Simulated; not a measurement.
# Two structures, one formula

The two ends of one reaction step of C$_{2}$H$_{11}$AlOSi, closed shell (PBE0-D4/def2-TZVP).

A:

```csv
atom,x (Å),y (Å),z (Å)
Al1,-0.1116,0.2854,1.0303
O2,1.1615,1.0460,1.8803
C3,-1.6726,1.3156,0.4564
C4,-0.0228,-1.6636,0.9841
H5,0.9063,0.6483,-0.9444
Si6,1.1034,-0.2890,-2.0947
H7,1.1869,1.9890,2.0306
H8,-2.1645,0.8560,-0.4063
H9,-1.4228,2.3460,0.1877
H10,-2.4196,1.3658,1.2565
H11,-0.5346,-2.0736,1.8625
H12,-0.5129,-2.0994,0.1086
H13,1.0070,-2.0281,1.0195
H14,1.6220,0.5204,-3.2241
H15,2.0792,-1.3300,-1.7015
H16,-0.2048,-0.8887,-2.4456
```

B:

```xyz
16
angstrom
Al -0.2586 -0.1503 0.1320
O 1.3659 0.7378 1.0038
C -1.5669 1.2953 0.4257
C -0.4338 -1.8409 1.1107
H 2.0407 0.8615 0.3208
Si 0.8968 -0.2003 -2.0688
H 1.1683 1.6028 1.3799
H -2.5399 1.0212 0.0036
H -1.2842 2.2421 -0.0469
H -1.7410 1.4906 1.4907
H -0.6705 -1.6805 2.1678
H -1.2418 -2.4509 0.6922
H 0.4759 -2.4471 1.0632
H 0.3286 0.6497 -3.1589
H 2.2703 0.3994 -1.8345
H 1.1903 -1.5304 -2.6814
```

Basis: def2-TZVPP; cores frozen in the correlated methods. B3LYP uses VWN-RPA correlation.

(1) Which structure is lower at CCSD(T), and by how much? (Judge from chemistry; the value comes from the calculation.)

T1 diagnostic: at most 0.012.

Results:

(1) The calculation gives: A, by 71.0 kJ/mol (electronic energy, against the other). By their contacts, A is a complex of C₂H₇AlO ([CH3][Al]([CH3])[OH]) + SiH₄ and B is C₂H₁₁AlOSi ([CH3][Al]([CH3])([OH2])[SiH3]).

All methods give the same order:

| method | E(B) − E(A) (kJ/mol) |
| --- | --- |
| SPW92 | 44.3 |
| PBE-D4 | 55.8 |
| BLYP-D4 | 80.6 |
| r2SCAN-D4 | 67.8 |
| B97M-V | 69.7 |
| PBE0-D4 | 55.3 |
| B3LYP-D4 | 78.1 |
| r2SCAN0-D4 | 65.7 |
| BHLYP-D4 | 79.1 |
| CAM-B3LYP-D4 | 79.1 |
| wB97X-V | 70.1 |
| wB97M-V | 74.6 |
| B2PLYP | 79.9 |
| PBE-QIDH | 63.2 |
| RPA on PBE | 73.3 |
| HF | 89.5 |
| MP2 | 79.2 |
| CCSD | 73.6 |
| CCSD(T) | 71.0 |

Labels in which every atom is bracketed show which atoms are joined, not bond orders.

For scale, one of the runs: CCSD(T)/def2-TZVPP, 331 basis functions, launched by `dft run in.yaml --threads 8 --pin off --events-out ev --progress --plain --max-ram 19148MiB`. Time: 3.9 min of wall clock on 8 CPU threads of an Arm Neoverse V2; the host was shared. Peak host memory: 14 GiB.
